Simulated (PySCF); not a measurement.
Cost against size for one kind of job: PySCF, PBE0-D3(BJ)/def2-SVP geometry optimisation, gas phase; work: geometry optimisation from a GFN2-xTB start shaken at random. Hardware: one thread, Arm Neoverse V2 (aarch64), shared host. Other jobs ran on the host; a repeat could differ by tens of per cent or more. Peak memory is the resident size of the whole Python process, interpreter and libraries included.

```
    species (SMILES)  atoms  electrons  basis functions  SCF cycles  gradient evaluations  wall time  peak memory
   [F][Al]([Cl])[Br]      4         74               82          43                     7       15 s     0.35 GiB
          C[SiH]1CC1     12         40              100          60                    10          ?            ?
      C=C[SiH2][SeH]     10         66              108          48                     7       34 s     0.45 GiB
         C/C=C\C(F)F     12         48              114          56                     8       31 s     0.47 GiB
     C[C@H](F)/C=C\F     12         48              114          90                    14          ?            ?
     C=C(C)[SiH2]C#N     13         52              123          42                     6       33 s     0.51 GiB
     C#C/C=N\[SiH2]C     13         52              123          58                     8       35 s     0.51 GiB
         C[SiH]1CCC1     15         48              124          71                    12          ?            ?
        CC1C[SiH2]C1     15         48              124          66                    11       55 s     0.50 GiB
        [SiH3]CC1CC1     15         48              124          29                     5       23 s     0.49 GiB
[BH3-][NH2+]Cc1ccco1     18         60              162          57                     8       85 s     0.65 GiB
    CNN(CC(C)C)C1CC1     28         80              230          50                     8    4.5 min     0.97 GiB
```

Q: Estimate the withheld figures.

A: `C[SiH]1CC1`: 30 s, 0.41 GiB; `C[C@H](F)/C=C\F`: 49 s, 0.47 GiB; `C[SiH]1CCC1`: 60 s, 0.50 GiB.

Q: With all rows, how does the wall time grow with the number of basis functions N?

A: A straight line through log(time) against log(N) has slope 2.7 between N = 82 and 230, and the rows scatter about it by a factor of about 1.3 (standard error of the fit). This is a fit to these rows, whose iteration counts differ, not the method's formal scaling.

Q: Which species took longest, and how many times the shortest run?

A: `CNN(CC(C)C)C1CC1`, at 4.5 min: about 18 times the shortest (15 s).
